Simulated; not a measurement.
Nudged elastic band run: F2Ge2H6S

Input:

```yaml
crystal:
  periodic: [false, false, false]
  atoms:
    - { symbol: Ge, position_ang: [-0.038517, 0.161978, -0.189241] }
    - { symbol: F, position_ang: [-0.140922, 0.324457, 1.569814] }
    - { symbol: Ge, position_ang: [2.297439, 0.079339, -0.911959] }
    - { symbol: H, position_ang: [2.579763, -1.28573, -1.574629] }
    - { symbol: H, position_ang: [2.481908, 1.217222, -1.958462] }
    - { symbol: H, position_ang: [3.211309, 0.341332, 0.304658] }
    - { symbol: H, position_ang: [-1.027699, 1.226864, -0.743361] }
    - { symbol: F, position_ang: [-0.830843, -1.390713, -0.490431] }
    - { symbol: S, position_ang: [1.579415, -2.590747, 1.584109] }
    - { symbol: H, position_ang: [0.475559, -2.796302, 0.812422] }
    - { symbol: H, position_ang: [0.942887, -1.588999, 2.254879] }
basis:
  gaussian: { orbitals: def2-SVP }
hamiltonian:
  xc: pbe
neb:
  order_check: false
  images: 9
  f_tol: 0.03
  max_iterations: 60
  final_atoms:
    - { symbol: Ge, position_ang: [0.09516324, -0.62416341, -0.35626192] }
    - { symbol: F, position_ang: [1.58856578, -0.1534033, 2.11010223] }
    - { symbol: Ge, position_ang: [2.31325913, 0.25330613, -0.86758083] }
    - { symbol: H, position_ang: [3.36077179, -0.79461369, -0.42439515] }
    - { symbol: H, position_ang: [2.41502461, 0.47616774, -2.39858666] }
    - { symbol: H, position_ang: [2.51778215, 1.5862777, -0.11619137] }
    - { symbol: H, position_ang: [-0.94185337, 0.2232221, 0.42544244] }
    - { symbol: F, position_ang: [-0.73836266, -1.05755344, -1.85639074] }
    - { symbol: S, position_ang: [0.4022801, -2.58394308, 0.78729012] }
    - { symbol: H, position_ang: [-0.82526581, -2.55288404, 1.37975906] }
    - { symbol: H, position_ang: [1.34293405, -1.07371172, 1.97461183] }
  initial_path:
    images:
      - { positions_ang: [[-0.038517, 0.161978, -0.189241], [-0.140922, 0.324457, 1.569814], [2.297439, 0.079339, -0.911959], [2.579763, -1.28573, -1.574629], [2.481908, 1.217222, -1.958462], [3.211309, 0.341332, 0.304658], [-1.027699, 1.226864, -0.743361], [-0.830843, -1.390713, -0.490431], [1.579415, -2.590747, 1.584109], [0.475559, -2.796302, 0.812422], [0.942887, -1.588999, 2.254879]] }
      - { positions_ang: [[-0.03108974, 0.12927481, -0.14931124], [-0.11143781, 0.25475446, 1.66390472], [2.28969029, 0.06587148, -0.8890613], [2.61310058, -1.31778746, -1.45861329], [2.44945004, 1.12655806, -1.99706161], [3.20336666, 0.41844053, 0.28996375], [-0.96934625, 1.23497116, -0.69246875], [-0.8230888, -1.38612636, -0.50456831], [1.530875, -2.4783136, 1.42466371], [0.4911672, -2.87346717, 0.78192116], [0.88761183, -1.47547492, 2.18843016]] }
      - { positions_ang: [[-0.02366247, 0.09657163, -0.10938148], [-0.08195362, 0.18505193, 1.75799545], [2.28194159, 0.05240397, -0.8661636], [2.64643816, -1.34984492, -1.34259758], [2.41699209, 1.03589413, -2.03566121], [3.19542431, 0.49554906, 0.2752695], [-0.9109935, 1.24307833, -0.6415765], [-0.8153346, -1.38153972, -0.51870562], [1.48233499, -2.36588021, 1.26521841], [0.50677539, -2.95063234, 0.75142031], [0.83233666, -1.36195084, 2.12198132]] }
      - { positions_ang: [[-0.01623521, 0.06386844, -0.06945172], [-0.05246942, 0.11534939, 1.85208617], [2.27419288, 0.03893645, -0.8432659], [2.67977574, -1.38190238, -1.22658186], [2.38453413, 0.94523019, -2.07426082], [3.18748197, 0.57265759, 0.26057524], [-0.85264076, 1.25118549, -0.59068425], [-0.8075804, -1.37695309, -0.53284293], [1.43379499, -2.25344681, 1.10577312], [0.52238359, -3.0277975, 0.72091947], [0.77706148, -1.24842677, 2.05553248]] }
      - { positions_ang: [[-0.00880794, 0.03116526, -0.02952196], [-0.02298523, 0.04564685, 1.94617689], [2.26644418, 0.02546893, -0.8203682], [2.71311332, -1.41395984, -1.11056615], [2.35207617, 0.85456625, -2.11286042], [3.17953962, 0.64976611, 0.24588099], [-0.79428801, 1.25929265, -0.539792], [-0.79982619, -1.37236645, -0.54698024], [1.38525498, -2.14101341, 0.94632783], [0.53799178, -3.10496267, 0.69041863], [0.72178631, -1.13490269, 1.98908364]] }
      - { positions_ang: [[-0.00138068, -0.00153793, 0.0104078], [0.00649896, -0.02405568, 2.04026762], [2.25869547, 0.01200142, -0.7974705], [2.74645091, -1.44601731, -0.99455044], [2.31961821, 0.76390231, -2.15146003], [3.17159728, 0.72687464, 0.23118674], [-0.73593526, 1.26739982, -0.48889976], [-0.79207199, -1.36777981, -0.56111755], [1.33671498, -2.02858002, 0.78688253], [0.55359998, -3.18212784, 0.65991779], [0.66651114, -1.02137861, 1.9226348]] }
      - { positions_ang: [[0.01792811, -0.12606303, -0.06292614], [0.32291232, -0.04992521, 2.05423454], [2.26960821, 0.06026236, -0.81149257], [2.86931508, -1.31573658, -0.88051938], [2.33869949, 0.7063554, -2.20088536], [3.04083425, 0.89875526, 0.16171112], [-0.77711888, 1.05856427, -0.30603132], [-0.78133013, -1.30573454, -0.82017219], [1.149828, -2.13965263, 0.78696405], [0.27782682, -3.05627908, 0.80388604], [0.80179572, -1.03184523, 1.9330302]] }
      - { positions_ang: [[0.03723689, -0.25058812, -0.13626009], [0.63932569, -0.07579473, 2.06820146], [2.28052094, 0.1085233, -0.82551463], [2.99217926, -1.18545586, -0.76648832], [2.35778077, 0.64880848, -2.25031068], [2.91007123, 1.07063587, 0.0922355], [-0.8183025, 0.84972873, -0.12316288], [-0.77058826, -1.24368926, -1.07922683], [0.96294103, -2.25072524, 0.78704557], [0.00205366, -2.93043032, 0.94785429], [0.9370803, -1.04231185, 1.94342561]] }
      - { positions_ang: [[0.05654567, -0.37511322, -0.20959403], [0.95573905, -0.10166425, 2.08216838], [2.29143367, 0.15678425, -0.8395367], [3.11504344, -1.05517514, -0.65245727], [2.37686205, 0.59126157, -2.29973601], [2.7793082, 1.24251648, 0.02275988], [-0.85948613, 0.64089319, 0.05970556], [-0.75984639, -1.18164399, -1.33828146], [0.77605405, -2.36179785, 0.78712709], [-0.27371949, -2.80458156, 1.09182255], [1.07236488, -1.05277847, 1.95382102]] }
      - { positions_ang: [[0.07585446, -0.49963831, -0.28292798], [1.27215241, -0.12753377, 2.0961353], [2.3023464, 0.20504519, -0.85355876], [3.23790761, -0.92489442, -0.53842621], [2.39594333, 0.53371465, -2.34916133], [2.64854518, 1.41439709, -0.04671575], [-0.90066975, 0.43205764, 0.242574], [-0.74910453, -1.11959872, -1.5973361], [0.58916707, -2.47287047, 0.7872086], [-0.54949265, -2.6787328, 1.2357908], [1.20764946, -1.0632451, 1.96421643]] }
      - { positions_ang: [[0.09516324, -0.62416341, -0.35626192], [1.58856578, -0.1534033, 2.11010223], [2.31325913, 0.25330613, -0.86758083], [3.36077179, -0.79461369, -0.42439515], [2.41502461, 0.47616774, -2.39858666], [2.51778215, 1.5862777, -0.11619137], [-0.94185337, 0.2232221, 0.42544244], [-0.73836266, -1.05755344, -1.85639074], [0.4022801, -2.58394308, 0.78729012], [-0.82526581, -2.55288404, 1.37975906], [1.34293405, -1.07371172, 1.97461183]] }
```

Run as:

```bash
$ dft run input.yaml --threads 4 --pin off --max-ram 5120MiB --backend cpu --events-out ev --progress --plain --runs-dir out
```

Output, in part (warnings, iteration lines, the closing report on the highest movable image, with atoms numbered from 0):

```
NEB end point (image 0): max|allowed force component| = 1.594e-2 eV/Å (the criterion of neb.relax_end_points is 1.000e-2)
NEB end point (image 10): max|allowed force component| = 7.347e-3 eV/Å (the criterion of neb.relax_end_points is 1.000e-2)
NEB iter   1: max|band force component| = 6.732e0 eV/Å  barrier→ = 3.0022 eV  barrier← = 2.9388 eV  Δτ_max = 0.2000 Å  (297 SCF iters)
NEB iter   2: max|band force component| = 2.725e0 eV/Å  barrier→ = 1.7738 eV  barrier← = 1.7104 eV  Δτ_max = 0.2000 Å  (292 SCF iters)
NEB iter   3: max|band force component| = 1.236e0 eV/Å  barrier→ = 1.2144 eV  barrier← = 1.1510 eV  Δτ_max = 0.1984 Å  (284 SCF iters)
NEB iter   4: max|band force component| = 1.090e0 eV/Å  barrier→ = 1.0479 eV  barrier← = 0.9845 eV  Δτ_max = 0.1990 Å  (253 SCF iters)
NEB iter   5: max|band force component| = 9.240e-1 eV/Å  barrier→ = 1.0178 eV  barrier← = 0.9543 eV  Δτ_max = 0.1953 Å  (273 SCF iters)
NEB iter   6: max|band force component| = 7.977e-1 eV/Å  barrier→ = 0.9971 eV  barrier← = 0.9336 eV  Δτ_max = 0.1999 Å  (260 SCF iters)
NEB iter   7: max|band force component| = 6.081e-1 eV/Å  barrier→ = 0.9777 eV  barrier← = 0.9143 eV  Δτ_max = 0.0890 Å  (245 SCF iters)
NEB iter   8: max|band force component| = 3.590e-1 eV/Å  barrier→ = 0.9458 eV  barrier← = 0.8823 eV  CI = image 5  Δτ_max = 0.1285 Å  (242 SCF iters)
NEB iter   9: max|band force component| = 4.340e-1 eV/Å  barrier→ = 0.9729 eV  barrier← = 0.9095 eV  CI = image 5  Δτ_max = 0.0631 Å  (240 SCF iters)
NEB iter  10: max|band force component| = 1.046e-1 eV/Å  barrier→ = 0.9651 eV  barrier← = 0.9016 eV  CI = image 5  Δτ_max = 0.0641 Å  (242 SCF iters)
NEB iter  11: max|band force component| = 9.594e-2 eV/Å  barrier→ = 0.9588 eV  barrier← = 0.8953 eV  CI = image 5  Δτ_max = 0.0642 Å  (242 SCF iters)
NEB iter  12: max|band force component| = 9.212e-2 eV/Å  barrier→ = 0.9537 eV  barrier← = 0.8903 eV  CI = image 5  Δτ_max = 0.0639 Å  (240 SCF iters)
NEB iter  13: max|band force component| = 7.757e-2 eV/Å  barrier→ = 0.9490 eV  barrier← = 0.8855 eV  CI = image 5  Δτ_max = 0.0644 Å  (240 SCF iters)
NEB iter  14: max|band force component| = 1.064e-1 eV/Å  barrier→ = 0.9444 eV  barrier← = 0.8810 eV  CI = image 5  Δτ_max = 0.0321 Å  (235 SCF iters)
NEB iter  15: max|band force component| = 7.268e-2 eV/Å  barrier→ = 0.9415 eV  barrier← = 0.8781 eV  CI = image 5  Δτ_max = 0.0612 Å  (239 SCF iters)
NEB iter  16: max|band force component| = 9.467e-2 eV/Å  barrier→ = 0.9376 eV  barrier← = 0.8742 eV  CI = image 5  Δτ_max = 0.0305 Å  (237 SCF iters)
NEB iter  17: max|band force component| = 7.491e-2 eV/Å  barrier→ = 0.9344 eV  barrier← = 0.8710 eV  CI = image 5  Δτ_max = 0.0372 Å  (237 SCF iters)
NEB iter  18: max|band force component| = 6.850e-2 eV/Å  barrier→ = 0.9306 eV  barrier← = 0.8672 eV  CI = image 5  Δτ_max = 0.0421 Å  (239 SCF iters)
NEB iter  19: max|band force component| = 5.653e-2 eV/Å  barrier→ = 0.9266 eV  barrier← = 0.8631 eV  CI = image 5  Δτ_max = 0.0562 Å  (238 SCF iters)
NEB iter  20: max|band force component| = 5.958e-2 eV/Å  barrier→ = 0.9225 eV  barrier← = 0.8591 eV  CI = image 5  Δτ_max = 0.0281 Å  (237 SCF iters)
NEB iter  21: max|band force component| = 4.018e-2 eV/Å  barrier→ = 0.9198 eV  barrier← = 0.8564 eV  CI = image 5  Δτ_max = 0.0281 Å  (239 SCF iters)
NEB iter  22: max|band force component| = 3.613e-2 eV/Å  barrier→ = 0.9172 eV  barrier← = 0.8538 eV  CI = image 5  Δτ_max = 0.0281 Å  (235 SCF iters)
NEB iter  23: max|band force component| = 3.322e-2 eV/Å  barrier→ = 0.9149 eV  barrier← = 0.8514 eV  CI = image 5  Δτ_max = 0.0281 Å  (237 SCF iters)
NEB iter  24: max|band force component| = 3.148e-2 eV/Å  barrier→ = 0.9127 eV  barrier← = 0.8492 eV  CI = image 5  Δτ_max = 0.0562 Å  (235 SCF iters)
NEB iter  25: max|band force component| = 4.402e-2 eV/Å  barrier→ = 0.9087 eV  barrier← = 0.8453 eV  CI = image 5  Δτ_max = 0.0282 Å  (235 SCF iters)
NEB iter  26: max|band force component| = 7.649e-2 eV/Å  barrier→ = 0.9069 eV  barrier← = 0.8435 eV  CI = image 5  Δτ_max = 0.0142 Å  (236 SCF iters)
NEB iter  27: max|band force component| = 3.487e-2 eV/Å  barrier→ = 0.9061 eV  barrier← = 0.8427 eV  CI = image 5  Δτ_max = 0.0282 Å  (239 SCF iters)
NEB iter  28: max|band force component| = 9.578e-2 eV/Å  barrier→ = 0.9046 eV  barrier← = 0.8411 eV  CI = image 5  Δτ_max = 0.0141 Å  (238 SCF iters)
NEB iter  29: max|band force component| = 3.685e-2 eV/Å  barrier→ = 0.9039 eV  barrier← = 0.8405 eV  CI = image 5  Δτ_max = 0.0282 Å  (240 SCF iters)
NEB iter  30: max|band force component| = 3.814e-2 eV/Å  barrier→ = 0.9027 eV  barrier← = 0.8392 eV  CI = image 5  Δτ_max = 0.0282 Å  (242 SCF iters)
NEB iter  31: max|band force component| = 3.774e-2 eV/Å  barrier→ = 0.9016 eV  barrier← = 0.8382 eV  CI = image 5  Δτ_max = 0.0282 Å  (237 SCF iters)
NEB iter  32: max|band force component| = 3.843e-2 eV/Å  barrier→ = 0.9008 eV  barrier← = 0.8373 eV  CI = image 5  Δτ_max = 0.0562 Å  (235 SCF iters)
NEB iter  33: max|band force component| = 1.781e-2 eV/Å  barrier→ = 0.9002 eV  barrier← = 0.8367 eV  CI = image 5  Δτ_max = 0.0000 Å  (495 SCF iters)
Total energy: -129355.29941792 eV, -4753.7195734373 hartree
Atom 0 at     0.276561    -0.337262    -0.073835 Å, force    -0.006548    -0.002320    -0.000748 eV/Å
Atom 1 at     1.047767    -0.143038     1.744832 Å, force     0.007980     0.000288    -0.000919 eV/Å
Atom 2 at     2.431274     0.357603    -0.964843 Å, force    -0.000602    -0.000610    -0.000071 eV/Å
Atom 3 at     3.413896    -0.810798    -0.692911 Å, force     0.000647     0.003048     0.002080 eV/Å
Atom 4 at     2.368721     0.631304    -2.487799 Å, force     0.000917    -0.001192    -0.000491 eV/Å
Atom 5 at     2.922777     1.611696    -0.203576 Å, force    -0.001654     0.002917    -0.000207 eV/Å
Atom 6 at    -0.969436     0.480748     0.358298 Å, force     0.000771     0.000088    -0.000685 eV/Å
Atom 7 at    -0.448885    -1.193407    -1.476033 Å, force     0.002969     0.000480     0.000192 eV/Å
Atom 8 at     0.433168    -2.693624     1.052905 Å, force    -0.003671     0.000704     0.000845 eV/Å
Atom 9 at    -0.845113    -2.602598     1.517808 Å, force     0.000171     0.002950     0.001087 eV/Å
Atom 10 at     0.899569    -1.601924     1.882952 Å, force    -0.000979    -0.006354    -0.001085 eV/Å
Dipole moment:    -0.035088    -0.096044     0.245702 e Å
```

The run converged. A vibrational analysis at the climbing image gives one clearly imaginary mode, 273i cm⁻¹: a first-order saddle point. The orbitals stay closed-shell, which can raise the energy where a bond breaks towards radicals; this wasn't checked here.

Final band (atoms are numbered from 1 in the order of the input):

```csv
image,path coordinate (Å),energy (eV),Ge1–F2 (Å),S9–H11 (Å),Ge1–S9 (Å)
0,0.00,0.00,1.77,1.36,3.65
1,1.14,0.03,1.77,1.36,3.78
2,2.28,0.04,1.77,1.36,3.91
3,3.42,0.10,1.77,1.36,4.07
4,4.55,0.44,1.80,1.37,3.56
5,5.69,0.90,1.98,1.45,2.62
6,6.02,0.70,2.17,1.65,2.49
7,6.35,0.33,2.41,1.86,2.37
8,6.68,0.14,2.66,2.01,2.32
9,7.01,0.07,2.86,2.11,2.29
10,7.34,0.06,2.92,2.14,2.29
```

The run took 8.7 min on 4 threads of Arm Neoverse V1, with other jobs on the host, peak memory 0.23 GiB.
